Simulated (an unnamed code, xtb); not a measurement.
C4H4Li: which of two structures lies lower

We compare X, `[Li][C]=C=CC`, a doublet, with Y, a doublet given by its coordinates. Both are isolated molecules in the gas phase, relaxed with PBE0-D3(BJ)/def2-SVP.

X (Å):

```xyz
9

C    -0.0530   -2.6360   -1.0214
C     0.0379   -1.3810   -0.9922
C     0.1277   -0.0144   -0.9661
C    -0.8657    0.9062   -1.5979
Li   -0.1841   -4.5091   -1.0611
H     0.9806    0.4434   -0.4482
H    -1.6697    0.3444   -2.0937
H    -0.3911    1.5611   -2.3512
H    -1.3284    1.5783   -0.8524
```

Y (Å):

```yaml
atoms:
  - { symbol: C, position_ang: [0.5952, -0.7097, -1.0649] }
  - { symbol: C, position_ang: [0.8520, -1.3131, 0.0235] }
  - { symbol: C, position_ang: [-0.2789, -0.2852, -2.0557] }
  - { symbol: C, position_ang: [-1.3783, 0.5435, -1.7875] }
  - { symbol: Li, position_ang: [-1.1734, -1.4348, -0.4896] }
  - { symbol: H, position_ang: [1.6528, -1.3353, 0.7613] }
  - { symbol: H, position_ang: [-0.1603, -0.6954, -3.0665] }
  - { symbol: H, position_ang: [-2.0605, 0.8359, -2.5881] }
  - { symbol: H, position_ang: [-1.4361, 1.1069, -0.8504] }
```

Close contacts (Å): C1–C2 1.27, C1–C3 1.39, C1–Li5 2.00, C2–Li5 2.09, C3–C4 1.40, C3–Li5 2.14, C4–Li5 2.37, C2–H6 1.09, C3–H7 1.10, C4–H8 1.09, C4–H9 1.09.

Runs give these differences E(Y) − E(X): GFN2-xTB +3.25 kJ/mol; HF/STO-3G +98.57 kJ/mol (at GFN2-xTB geometries); r2SCAN-D4/def2-SVP +8.46 kJ/mol (at GFN2-xTB geometries).

Estimate E(Y) − E(X) at the level CCSD(T)/def2-SVP.

Calculated at CCSD(T)/def2-SVP: E(Y) − E(X) = +4.39 kJ/mol, so structure X lies lower.

How the difference moves with the method:

| level | geometry | E(Y) − E(X) (kJ/mol) | departure from the last row (kJ/mol) | job, with rough time for the two |
| --- | --- | --- | --- | --- |
| GFN2-xTB | GFN2-xTB | +3.25 | −1.14 | optimisation |
| HF/STO-3G | GFN2-xTB | +98.57 | +94.17 | single point, 1.1 s |
| r2SCAN-D4/def2-SVP | GFN2-xTB | +8.46 | +4.07 | single point, 4.8 s |
| PBE0-D3(BJ)/def2-SVP | PBE0-D3(BJ)/def2-SVP | −10.68 | −15.07 | optimisation, 58 s |
| HF/def2-SVP | PBE0-D3(BJ)/def2-SVP | +65.16 | +60.77 | part of the CCSD(T) run |
| MP2/def2-SVP | PBE0-D3(BJ)/def2-SVP | −23.00 | −27.39 | part of the CCSD(T) run |
| CCSD(T)/def2-SVP | PBE0-D3(BJ)/def2-SVP | +4.39 |  | single point, 27 s |

PBE0-D3(BJ)/def2-SVP, MP2/def2-SVP put the two in the other order. The largest departure from CCSD(T)/def2-SVP is that of HF/STO-3G, 94.17 kJ/mol.

With harmonic frequencies from PBE0-D3(BJ)/def2-SVP (ideal gas, rigid rotor, one conformer each, 298.15 K, 1 atm): on the last row, ΔE + ΔZPE = +3.96, ΔH = +1.75, ΔG = +9.10 kJ/mol.

Open shells are spin-unrestricted, with notable spin contamination under HF/STO-3G, HF/def2-SVP, MP2/def2-SVP, CCSD(T)/def2-SVP. The correlated steps freeze 4 core orbitals; the last core shell of Li is correlated, in a basis made for valence electrons. Mirror images aren't counted in ΔG. Codes used: unnamed code, xtb 6.7.1; the last row on 2 threads of Intel(R) Xeon(R) Processor @ 2.70GHz on a shared host.
